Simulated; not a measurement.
Am II, 94 electrons, occupied as [Rn] 5f8 (not the ground configuration). All-electron calculation, Dirac Kohn-Sham, LDA (Slater exchange, Perdew-Wang correlation), spin-unpolarised, spherical densities, finite nucleus; open shells are shared between the two j in proportion to 2j + 1; Fermi nuclear charge, rms radius 5.8153 fm. Program: a radial shooting solver on a logarithmic mesh with Libxc functionals.

X-ray form factor f0, the Fourier transform of the density (f0(0) = 94):

sin(theta)/lambda (1/angstrom)  f0 (electrons)
0.05                                    92.828
0.1                                     89.679
0.15                                    85.330
0.2                                     80.507
0.25                                    75.714
0.3                                     71.227
0.4                                     63.471
0.5                                     57.148
0.6                                     51.853
0.8                                     43.378
1                                       36.940
1.25                                    30.715
1.5                                     25.727
2                                       18.659

Time and hardware: the calculation behind this took 0.25 s on one thread (processor not recorded).
